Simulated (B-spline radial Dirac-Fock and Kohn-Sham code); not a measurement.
## Binding energies of At³⁷⁺ at several levels of theory

System: astatine as At³⁷⁺, configuration [Kr] 4d10 4f2.

The density-functional columns are spherical, spin-unpolarised Dirac-Kohn-Sham results without Breit or QED terms: −ε is minus the orbital energy of the initial state and ΔSCF the difference of two total energies. The reference in the last column comes from Dirac-Fock (average of configuration) total-energy differences with a finite nucleus, the Breit interaction including its frequency dependence, and self-energy and vacuum-polarisation corrections. All numbers are from a radial finite-basis atomic code, in eV; a selection of levels is shown. For the 1s level of heavy atoms much of the gap between ΔSCF and the reference is the Breit and QED part, -559.5 eV here; for other levels the error of the functional can be larger.

| level | LDA −ε | LDA ΔSCF | Dirac-Fock |
| --- | --- | --- | --- |
| 1s | 97082.3 | 97786.4 | 97236.0 |
| 2s | 18804.5 | 18957.7 | 19007.6 |
| 2p1/2 | 18153.9 | 18345.8 | 18295.7 |
| 2p3/2 | 15557.7 | 15718.1 | 15726.9 |
| 3s | 5700.9 | 5761.9 | 5822.1 |
| 3p1/2 | 5406.1 | 5470.7 | 5505.4 |
| 3p3/2 | 4814.6 | 4873.5 | 4912.8 |
| 3d3/2 | 4332.7 | 4400.3 | 4407.0 |
| 3d5/2 | 4208.3 | 4273.8 | 4284.6 |
| 4s | 2338.2 | 2370.6 | 2401.5 |
| 4p1/2 | 2208.2 | 2240.8 | 2259.8 |
| 4p3/2 | 2034.9 | 2065.4 | 2086.5 |
| 4d3/2 | 1825.2 | 1856.4 | 1857.0 |
| 4d5/2 | 1790.1 | 1820.7 | 1822.4 |
| 4f | 1526.4 | 1559.4 | 1556.5 |

Values without a named source are computed, but for edge energies of neutral atoms, which are taken from tables.
